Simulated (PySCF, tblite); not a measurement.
Isomers of C6H9OSi (doublet state), one GFN2-xTB conformer each. Single-point energies are computed at B3LYP/pcH-1 (PySCF, gas phase, no added dispersion term), electronic only. GFN2-xTB treats the open shell by occupation alone, and not every SCF solution was tested for stability.

**Question.** Rank them by B3LYP/pcH-1 energy, lowest first (kcal/mol).
A. `[CH:1]#[C:2][C:3]([SiH3:4])[C@H:5]([CH3:6])[CH:7]=[O:8]` (doublet state) with C2–C3–C5–C6 34°, C3–C5–C7–O8 -92°
B. `[CH2:1][CH2:2][c:3]1[cH:4][o:5][c:6]([SiH3:7])[cH:8]1` (doublet state) with H–C1–C2–C3 -85° and 79°, C1–C2–C3–C4 -93°
C. `[CH3:1][CH2:2][c:3]1[cH:4][o:5][c:6]([SiH2:7])[cH:8]1` (doublet state) with C1–C2–C3–C4 -100°, O5–C6–Si7–H 163° and 19°

**Answer.** C (0.0), B (14.5), A (33.0).

GFN2-xTB itself gives, in the same order: 0.0, 20.8, 48.7. Both levels put the same isomer lowest; measured from each level's own lowest isomer, the values differ by up to 15.7 kcal/mol (C#C[C]([SiH3])[C@H](C)C=O: 48.7 against 33.0).

**Question.** What happens when harmonic zero-point energies from GFN2-xTB frequencies are added?

**Answer.** 
```json
{"SMILES": "CCc1coc([SiH2])c1", "ZPE (kcal/mol)": "80.9", "electronic (kcal/mol)": "0.0", "with ZPE (kcal/mol)": "0.0"}
{"SMILES": "[CH2]Cc1coc([SiH3])c1", "ZPE (kcal/mol)": "77.0", "electronic (kcal/mol)": "14.5", "with ZPE (kcal/mol)": "10.6"}
{"SMILES": "C#C[C]([SiH3])[C@H](C)C=O", "ZPE (kcal/mol)": "75.6", "electronic (kcal/mol)": "33.0", "with ZPE (kcal/mol)": "27.8"}
```

The zero-point energies span 5.3 kcal/mol. The order is unchanged.

Wall time of the runs with 17 atoms in the input: PySCF (3 runs), 1.7 to 2.8 min each. They ran on one thread of Arm Neoverse N1 or Arm Neoverse V1. The hosts were shared, so the times are rough.
